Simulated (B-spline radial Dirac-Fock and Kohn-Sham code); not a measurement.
**Neutral thorium: differential elastic cross section for positrons at 108 keV**

Level of theory: relativistic (Dirac) partial waves in the static field of the Dirac-Fock atom, without polarisation or absorption potentials; an atomic code on a B-spline grid.

Input file task.json (cfg lists n, l and occupation; rrms is the nuclear radius in fm):

```json
{"items": [{
  "Z": 90,
  "q": 0,
  "cfg": [[1, 0, 2], [2, 0, 2], [2, 1, 6], [3, 0, 2], [3, 1, 6], [3, 2, 10], [4, 0, 2], [4, 1, 6], [4, 2, 10], [4, 3, 14], [5, 0, 2], [5, 1, 6], [5, 2, 10], [6, 0, 2], [6, 1, 6], [6, 2, 2], [7, 0, 2]],
  "A": 232,
  "rrms": 5.7848,
  "do": "elastic",
  "energies": [[108000.0, 1]],
  "theta": [0, 0.5, 1, 2, 4, 8, 12, 16, 24, 32, 45, 60, 75, 90, 105, 120, 135, 150, 165, 180]
}]}
```

Launch: `python xray2_run.py task.json out`

```csv
θ (°),dσ/dΩ (Å²/sr),Sherman function
0,511,0.000
0.5,202,0.000
1,59.5,0.000
2,11.3,0.000
4,1.53,0.000
8,0.164,0.001
12,0.0418,0.001
16,0.0151,0.002
24,0.00347,0.004
32,0.00121,0.006
45,0.000342,0.010
60,0.000118,0.014
75,5.37e-05,0.018
90,2.92e-05,0.020
105,1.82e-05,0.020
120,1.27e-05,0.019
135,9.66e-06,0.016
150,8.02e-06,0.012
165,7.19e-06,0.006
180,6.94e-06,0.000
```

The total elastic cross section is 0.304 Å², the first transport cross section 0.00105 Å² and the second, weighted with (3/2) sin²θ, 0.00261 Å². The mean deflection is ⟨1 − cos θ⟩ = 0.00345, and 0.030 % of the collisions scatter beyond 90°.

Phase shifts modulo π (rad) for κ = −1 to −5: -0.506, 0.265, 0.714, 1.021, 1.252.

Values without a named source are computed, but for edge energies of neutral atoms, which are taken from tables.
